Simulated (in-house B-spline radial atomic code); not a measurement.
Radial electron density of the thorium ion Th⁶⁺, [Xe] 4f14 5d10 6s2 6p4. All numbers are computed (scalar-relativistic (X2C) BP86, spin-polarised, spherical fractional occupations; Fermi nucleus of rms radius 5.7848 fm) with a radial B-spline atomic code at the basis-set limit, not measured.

One-electron X2C: radii and densities carry no picture-change correction, so inner-shell <1/r> comes out high (for 1s by about 2 % at Z = 33, 5 % at 54, 10 % at 75, 30 % at 118) and <r> low.

Columns: r (bohr), 4πr²n(r) (electrons per bohr), bar.

```
0.000222     5.55 #
0.000276    7.329 ##
0.000343    9.604 ##
0.000426     12.5 ###
 0.00053    16.21 ####
0.000658    20.85 #####
0.000818     26.7 #######
 0.00102    34.05 #########
 0.00126    42.61 ###########
 0.00157    53.25 #############
 0.00195    65.47 ################
 0.00242    79.15 ####################
 0.00301    93.99 ########################
 0.00374    108.8 ###########################
 0.00465    122.2 ###############################
 0.00578    132.3 #################################
 0.00718    137.3 ##################################
 0.00892    135.8 ##################################
  0.0111    128.5 ################################
  0.0138    118.8 ##############################
  0.0171      113 ############################
  0.0213    117.7 ##############################
  0.0264    135.3 ##################################
  0.0328    159.6 ########################################
  0.0408    175.2 ############################################
  0.0507    169.2 ##########################################
   0.063      148 #####################################
  0.0783    137.5 ###################################
  0.0973    152.5 ######################################
   0.121    167.9 ##########################################
    0.15    148.7 #####################################
   0.187      110 ############################
   0.232    102.5 ##########################
   0.288    118.3 ##############################
   0.358    106.8 ###########################
   0.445    68.06 #################
   0.553    42.71 ###########
   0.687    36.15 #########
   0.854    28.45 #######
    1.06    17.51 ####
    1.32    10.35 ###
    1.64    6.511 ##
    2.04    3.237 #
    2.53    1.002 
    3.14   0.1644 
     3.9  0.01267 
    4.85 0.0003972 
    6.03 3.624e-06
```

On this grid the curve has 4 maxima, near 0.00718, 0.0408, 0.121, 0.288 bohr.

The 6p down radial function P(r) = rR(r), positive near the nucleus:

| r (bohr) | P |
| --- | --- |
| 0.000426 | 0.001037 |
| 0.000658 | 0.001852 |
| 0.00102 | 0.003377 |
| 0.00157 | 0.006191 |
| 0.00242 | 0.01149 |
| 0.00374 | 0.02143 |
| 0.00578 | 0.03943 |
| 0.00892 | 0.06983 |
| 0.0138 | 0.1153 |
| 0.0213 | 0.1653 |
| 0.0328 | 0.1795 |
| 0.0507 | 0.08412 |
| 0.0783 | -0.134 |
| 0.121 | -0.2383 |
| 0.187 | 0.07556 |
| 0.288 | 0.3412 |
| 0.445 | -0.1672 |
| 0.687 | -0.4826 |
| 1.06 | 0.3548 |
| 1.64 | 0.9262 |
| 2.53 | 0.4578 |
| 3.9 | 0.05693 |
| 6.03 | 0.001047 |

Timing: the calculation behind this needed 0.3 s on one thread (processor not recorded).
